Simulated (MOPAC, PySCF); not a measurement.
CH3BN2, SMILES `N=B/C=N\[H]`, neutral singlet in the gas phase. 

Cartesian coordinates (Å):
```xyz
7

N      1.7990     0.2953    -0.0683
B      0.6374    -0.1155    -0.2035
C     -0.8215    -0.5649    -0.3828
N     -1.7997     0.2121    -0.6574
H      2.7308     0.6179     0.0411
H     -1.0662    -1.6266    -0.2716
H     -1.4798     1.1817    -0.7427
```
Charge 0, spin multiplicity 1.

All levels are single points at this geometry (r2SCAN-D4/def2-TZVP); Pople sets use spherical d functions. Orbital energies aren't observables, and empty levels follow the basis.

HF/3-21G in PySCF gives dipole (D) = 1.98.

Estimate the dipole (D) from each of these levels: PBE-D3(BJ)/def2-TZVP in PySCF; r2SCAN-D4/def2-TZVP in PySCF; B3LYP/3-21G in PySCF; B3LYP/6-31G* in PySCF; PBE/6-31G* in PySCF; SVWN5/6-31G* in PySCF; HF/STO-3G in PySCF; PM7 in MOPAC.


```csv
level,dipole (D)
PBE-D3(BJ)/def2-TZVP in PySCF,1.81
r2SCAN-D4/def2-TZVP in PySCF,1.75
B3LYP/3-21G in PySCF,2.24
B3LYP/6-31G* in PySCF,1.95
PBE/6-31G* in PySCF,2.02
SVWN5/6-31G* in PySCF,2.11
HF/STO-3G in PySCF,1.97
PM7 in MOPAC,4.33
```
